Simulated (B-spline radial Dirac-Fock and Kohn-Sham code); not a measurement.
**Elastic scattering of 3.47 keV electrons by atomic francium**

Model: relativistic (Dirac) partial waves in the static field of the Dirac-Fock atom with Furness-McCarthy exchange, without polarisation or absorption potentials. Program: a radial atomic solver.

Input of the calculation (task.json; shells as n, l, electrons):

```json
{"items": [{
  "Z": 87,
  "q": 0,
  "cfg": [[1, 0, 2], [2, 0, 2], [2, 1, 6], [3, 0, 2], [3, 1, 6], [3, 2, 10], [4, 0, 2], [4, 1, 6], [4, 2, 10], [4, 3, 14], [5, 0, 2], [5, 1, 6], [5, 2, 10], [6, 0, 2], [6, 1, 6], [7, 0, 1]],
  "A": 223,
  "rrms": 5.6951,
  "do": "elastic",
  "energies": [[3470.0, 0]],
  "theta": [5, 10, 15, 20, 25, 30, 35, 40, 45, 50, 55, 60, 65, 70, 75, 80, 85, 90, 95, 100, 105, 110, 115, 120, 125, 130, 135, 140, 145, 150, 155, 160, 165, 170, 175]
}]}
```

Launch: `python xray2_run.py task.json out`

```
θ (°)  dσ/dΩ (a₀²/sr)  Sherman function
    5            59.0             0.000
   10            8.77             0.001
   15            2.65            -0.002
   20            1.18            -0.009
   25           0.645            -0.014
   30           0.389            -0.008
   35           0.257             0.011
   40           0.182             0.039
   45           0.134             0.063
   50           0.100             0.070
   55          0.0765             0.050
   60          0.0598            -0.003
   65          0.0488            -0.077
   70          0.0425            -0.146
   75          0.0397            -0.178
   80          0.0394            -0.158
   85          0.0403            -0.099
   90          0.0412            -0.023
   95          0.0408             0.057
  100          0.0383             0.135
  105          0.0335             0.211
  110          0.0267             0.288
  115          0.0192             0.361
  120          0.0126             0.385
  125         0.00912             0.192
  130          0.0108            -0.182
  135          0.0193            -0.302
  140          0.0355            -0.264
  145          0.0594            -0.205
  150          0.0896            -0.155
  155           0.124            -0.116
  160           0.159            -0.085
  165           0.191            -0.060
  170           0.217            -0.038
  175           0.234            -0.018
```

The total elastic cross section is 7.52 a₀², the first transport cross section 0.743 a₀² and the second, weighted with (3/2) sin²θ, 0.816 a₀². The mean deflection is ⟨1 − cos θ⟩ = 0.0987, and 3.9 % of the collisions scatter beyond 90°.

On this grid of angles the cross section has minima near 80°, 125°.
